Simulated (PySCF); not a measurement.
**Two-component Hartree-Fock for Db⁺ (dubnium, charge +1)**

Start: [Rn] 5f14 6d2 7s2; 6d3/2 filled at m_j = +1/2, +3/2. Calculated with PySCF 2.14 in dyall-v2z: generalised Hartree-Fock with the X2C-1e Hamiltonian and a Gaussian nucleus; one run each with spin-orbit coupling (SO) switched off, then screened by Boettger's factors.

```tsv
spinor shell	electrons	ε, spin-free (eV)	ε, screened SO (eV)	weight of nominal j (screened SO)	rms radius, screened SO (bohr)
1s1/2	2	-161926.0	-161730.5	1.000	0.0123
2s1/2	2	-32157.7	-32094.3	1.000	0.0500
2p1/2	2	-25336.0	-31085.2	1.000	0.0412
2p3/2	4	-25336.0	-23531.4	1.000	0.0527
3s1/2	2	-8562.1	-8541.0	1.000	0.128
3p1/2	2	-6707.0	-8075.4	1.000	0.121
3p3/2	4	-6707.0	-6259.6	1.000	0.143
3d3/2	4	-5360.0	-5555.4	1.000	0.124
3d5/2	6	-5360.0	-5218.0	1.000	0.129
4s1/2	2	-2407.8	-2400.5	1.000	0.273
4p1/2	2	-1798.2	-2180.0	1.000	0.271
4d3/2	4	-1278.3	-1329.4	1.000	0.306
4d5/2	6	-1278.3	-1239.5	1.000	0.318
4f5/2	6	-777.14	-788.03	1.000	0.299
4f7/2	8	-777.14	-762.76	1.000	0.304
5s1/2	2	-603.55	-601.18	1.000	0.550
5p1/2	2	-403.64	-505.49	1.000	0.566
5p3/2	4	-403.64	-369.09	1.000	0.650
5d3/2	4	-216.86	-228.42	1.000	0.707
5d5/2	6	-216.86	-207.30	1.000	0.736
6s1/2	2	-106.89	-106.34	1.000	1.19
6p1/2	2	-54.286	-73.889	0.999	1.31
6p3/2	4	-54.286	-47.678	0.995	1.58
5f5/2	6	-43.297	-44.601	0.997	0.963
5f7/2	8	-43.297	-40.696	1.000	0.982
6d3/2	2	-15.695	-16.078	0.918	2.39
7s1/2	2	-15.253	-15.062	0.937	3.19
```

(1) Where does 4p3/2 lie, and what is the 4p spin-orbit splitting (screened SO)?

```json
{"quantity": "E (hartree)", "spin-free": "-39444.52405", "screened SO": "-39668.39126"}
{"quantity": "M_J", "spin-free": "2", "screened SO": "2"}
{"quantity": "⟨J²⟩", "spin-free": "8.364", "screened SO": "6.306"}
{"quantity": "⟨L²⟩", "spin-free": "12.255", "screened SO": "11.827"}
{"quantity": "⟨S²⟩", "spin-free": "2.109", "screened SO": "2.534"}
```

The determinant has a definite M_J but mixes levels of different J.

Each row is a mean over spinors that exchange with the open shell spreads, by up to 2.261 eV (6p1/2).

Breit and QED terms are absent; they matter most for the inner s and p1/2 levels.

Densities and radii are taken from the X2C orbitals without a picture-change correction, which distorts them close to the nucleus.

Without spin-orbit coupling the j labels of p, d and f shells carry no meaning; the spin-free column gives the mean over the occupied spinors of each nl shell, and its ⟨J²⟩ belongs to a mixture of degenerate components.

Results:

(1) At -1670.5 eV, 509.44 eV above 4p1/2.

Of two timed runs behind this, the shorter took 31 s of wall time and the longer 94 s, on 8 threads of Intel Xeon 6975P-C. The hosts were shared with other jobs, which can slow a run. Work shared with other runs, such as the integrals, isn't counted.
